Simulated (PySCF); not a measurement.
Caution: the restricted solution is unstable towards spin-unrestricted or complex orbitals, so a lower solution exists and this singlet may not be the ground state.

Z-matrix (Å, degrees):
```
C
H 1 1.0897
C 1 1.3957 2 120.61
H 3 1.0921 1 119.43 2 -0.11
C 1 1.3973 2 120.43 3 179.96
C 5 1.3975 1 121.28 2 -177.46
H 6 1.0903 5 118.87 1 176.83
C 6 1.3939 7 121.97 5 179.45
H 8 1.0922 6 119.64 7 1.24
C 3 1.3979 4 120.19 1 -179.32
H 10 1.0921 3 120.00 4 -0.64
N 5 1.4440 1 121.89 2 -2.11
O 12 1.2471 5 119.33 1 -129.97
N 12 1.3388 13 119.12 5 -174.07
O 14 1.2471 12 119.11 13 7.40
C 14 1.4440 15 119.33 12 174.07
C 16 1.3973 14 121.89 15 -129.98
H 17 1.0897 16 120.43 14 -2.11
C 17 1.3957 18 120.61 16 -179.96
H 19 1.0921 17 119.43 18 -0.11
C 16 1.3975 17 121.28 18 -177.46
H 21 1.0903 16 118.87 17 176.83
C 21 1.3939 22 121.97 16 179.45
H 23 1.0922 21 119.64 22 1.24
C 19 1.3979 20 120.19 17 -179.32
H 25 1.0921 19 120.00 20 -0.64
```
Charge 0, multiplicity 1.

**Question.** Estimate the LUMO, total energy and dipole moment that PBE0-D3(BJ)/def2-SVP // B3LYP-D3(BJ)/def2-SVP in PySCF returns for this input.

**Answer.** 
```
Item                  Value
-------------  ------------
LUMO               -2.04 eV
total energy   -721.7724 Ha
dipole moment        7.03 D
```
